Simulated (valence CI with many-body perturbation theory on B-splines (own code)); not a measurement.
Run record, Lv¹¹⁺

Level of theory: relativistic CI+MBPT: five valence electrons over a frozen Dirac-Fock core [Rn] 5f14, a basis of 7 s, 7 p, 8 d, 6 f, 4 g, 1 h functions for each j, with the one-electron correlation potential Σ1 (screened to all orders), the two-electron term Σ2, the three-electron term Σ3, Breit, model QED; selected single and double excitations, second order for the rest, scaled by the run's own slope (own B-spline code, finite nucleus).

Command, and the settings that its task file holds:

```sh
python run_cv.py task.json out
```

```
atom Lv  Z=116  mass_number=293  rms_radius_fm=6.1226
core [Rn] 5f14
valence 6d5
avg = 1
basis = M
beyond = 1
breit = 1
cap = 32000
capref = 2200
cscale = 1
de = 0.0
dress = 0
eps = 2e-08
extrap = 1
h = 0.27
hh = 1
l2 = 3
lcore = 6
maxit = 60
n2 = 5
natural = 1
nlev = 190
nno = [4, 4, 5, 4, 3, 1]
nroot = 40
nsp = [3, 3, 3, 2, 1, 0]
pt2 = 1
qed = 1
rpa = 1
s1 = 1
s2 = 1
s3 = 1
screen = 1
tol = 2e-05
whole = 1
```

Question: Roughly how long does this run take on one core of Intel(R) Xeon(R) Processor @ 2.30GHz, and how much memory?

Answer: 19 min on 1 thread of Intel(R) Xeon(R) Processor @ 2.30GHz, with other jobs on the host, peak memory 1.4 GiB.

Log. The first blocks belong to the next ion, which gives the ionisation energy. Fields: 2J, parity (1 odd), roots, reference size, generating configurations, candidates as configurations/state functions, variational space P, stored matrix elements, Davidson steps; e2 is the range of second-order energies in hartree. The first line gives the box (bohr), its intervals, the orbitals and the steps of their self-consistent field. Window is the range of levels sought, series limit the energy at which the first omitted orbital would enter, core excitation an estimate of the first excitation out of the core, left out the lowest levels not solved, and shifts from estimates the range by which levels moved from their first estimate, all in cm⁻¹.

```
rmax 12.1 intervals 61 orbitals 59 references ['6d5', '6d4 7s', '6d3 7s2', '6d4 7p', '6d4 6f'] scf 6 t 2.2
2J=0 par=0 roots 2 ref 9 generators 5 cand 3793/6701 P 1384/2517 nnz 1.2e+06 it 5
2J=0 par=0 roots 2 ref 9 generators 18 cand 17989/43951 P 2552/5204 nnz 3.1e+06 it 5
   second order: generators 44 cand 36748/95817 e2 -0.00005 -0.00003
reference levels 1784, estimated 723, window 510699 1/cm; series limit 898100, core excitation 459707
2J=5 par=0 roots 29 ref 199 generators 36 cand 38819/978432 P 656/6397 nnz 6.2e+06 it 8
2J=5 par=0 roots 29 ref 199 generators 126 cand 80591/2241257 P 2766/31987 nnz 1.2e+08 it 8
   second order: generators 294 cand 161593/5115840 e2 -0.00495 -0.00201
2J=7 par=0 roots 24 ref 189 generators 37 cand 41519/1247838 P 585/6357 nnz 6.5e+06 it 7
2J=7 par=0 roots 24 ref 189 generators 123 cand 88075/2836953 P 2491/31992 nnz 1.2e+08 it 8
   second order: generators 259 cand 167995/6251280 e2 -0.00540 -0.00256
2J=3 par=0 roots 24 ref 164 generators 42 cand 41188/812074 P 814/6389 nnz 5.9e+06 it 9
2J=3 par=0 roots 24 ref 164 generators 138 cand 78913/1678513 P 3379/31994 nnz 1.1e+08 it 9
   second order: generators 294 cand 159929/3754572 e2 -0.00355 -0.00159
2J=11 par=0 roots 9 ref 110 generators 21 cand 32520/897020 P 707/6397 nnz 6.3e+06 it 7
2J=11 par=0 roots 9 ref 110 generators 87 cand 85726/2567478 P 2953/31994 nnz 1.2e+08 it 9
   second order: generators 186 cand 151637/5115395 e2 -0.00414 -0.00156
2J=9 par=0 roots 17 ref 159 generators 33 cand 38102/1058020 P 659/6388 nnz 6.5e+06 it 11
2J=9 par=0 roots 17 ref 159 generators 111 cand 76458/2341369 P 2764/32000 nnz 1.2e+08 it 8
   second order: generators 242 cand 144748/5101508 e2 -0.00408 -0.00220
2J=1 par=0 roots 16 ref 94 generators 32 cand 38318/413839 P 1255/6400 nnz 5.1e+06 it 7
2J=1 par=0 roots 16 ref 94 generators 124 cand 89360/1076971 P 5429/31965 nnz 8.6e+07 it 8
   second order: generators 274 cand 175437/2407043 e2 -0.00181 -0.00041
2J=13 par=0 roots 4 ref 69 generators 12 cand 20088/531083 P 732/6391 nnz 6e+06 it 6
2J=13 par=0 roots 4 ref 69 generators 43 cand 56515/1582788 P 2826/31998 nnz 1.2e+08 it 10
   second order: generators 106 cand 113809/3703898 e2 -0.00251 -0.00090
2J=1 par=1 roots 13 ref 74 generators 29 cand 33762/345913 P 1083/6382 nnz 4.7e+06 it 9
2J=1 par=1 roots 13 ref 74 generators 93 cand 85626/1042949 P 4842/31992 nnz 7.3e+07 it 11
   second order: generators 229 cand 173933/2404408 e2 -0.00252 -0.00032
2J=3 par=1 roots 21 ref 127 generators 37 cand 36200/709394 P 801/8008 nnz 8.6e+06 it 10
...
2J=11 par=1 roots 7 ref 73 generators 72 cand 81982/2344410 P 2739/31934 nnz 9.5e+07 it 11
   second order: generators 156 cand 144267/4889428 e2 -0.00483 -0.00184
2J=13 par=1 roots 3 ref 40 generators 16 cand 21748/442828 P 798/6397 nnz 5.9e+06 it 8
2J=13 par=1 roots 3 ref 40 generators 45 cand 58646/1559619 P 3078/31985 nnz 1e+08 it 9
   second order: generators 106 cand 111040/3522400 e2 -0.00196 -0.00098
2J=15 par=1 roots 1 ref 18 generators 5 cand 8297/153186 P 666/6386 nnz 7.6e+06 it 6
2J=15 par=1 roots 1 ref 18 generators 17 cand 32279/916255 P 2208/30065 nnz 1.5e+08 it 8
   second order: generators 45 cand 71952/2317788 e2 -0.00056 -0.00056
left out: unestimated 630701, estimated 536798, shifts from estimates -106 to 258
operators 12.7
```

The Davidson iterations converged.

No measured levels were compared; by estimate terms of the open shell hold to 2 to 4 % of their energy, and close levels can change places. Among the levels kept, up to 1200 cm⁻¹ of a level comes from second order outside the variational space, and about a tenth of that is noise between levels of different J, which matters for small intervals. Excitations out of the core, of the other parity, are not computed and may begin above about 45.6 eV (a cautious bound); beyond it only levels of the ground parity were kept, without lifetimes. The start configuration was taken from a lighter ion of the sequence.

- Valence energy: -41.08175 hartree
- Ionisation energy: 179.34 eV
- Reference configurations for the orbitals: 6d5, 6d4 7s, 6d3 7s2, 6d4 7p, 6d4 6f
- Radial orbitals: 59
- Box radius: 12.14 bohr
- Largest variational space: 32000
- Lowest levels: (6d3/2^4 6d5/2) J=5/2 0.0, (6d3/2^3 6d5/2^2) J=5/2 [a] 42500, (6d3/2^3 6d5/2^2) J=7/2 [a] 56040, (6d3/2^3 6d5/2^2) J=3/2 [a] 57301, (6d3/2^3 6d5/2^2) J=11/2 59897, (6d3/2^3 6d5/2^2) J=9/2 63660, (6d3/2^3 6d5/2^2) J=5/2 [b] 65693, (6d3/2^3 6d5/2^2) J=1/2 67791, (6d3/2^3 6d5/2^2) J=7/2 [b] 71993, (6d3/2^3 6d5/2^2) J=3/2 [b] 87128, (6d3/2^2 6d5/2^3) J=5/2 [a] 98369, (6d3/2^2 6d5/2^3) J=7/2 [a] 107130, (6d3/2^2 6d5/2^3) J=11/2 110150, (6d3/2^2 6d5/2^3) J=9/2 [a] 111040 cm⁻¹

Levels are named by their leading jj configuration (3d3/2^4 stands for four electrons in 3d with j = 3/2), which in mixed levels can hold well under half, so a name can repeat and another be missing. Letters in brackets count levels of one name in rising energy.
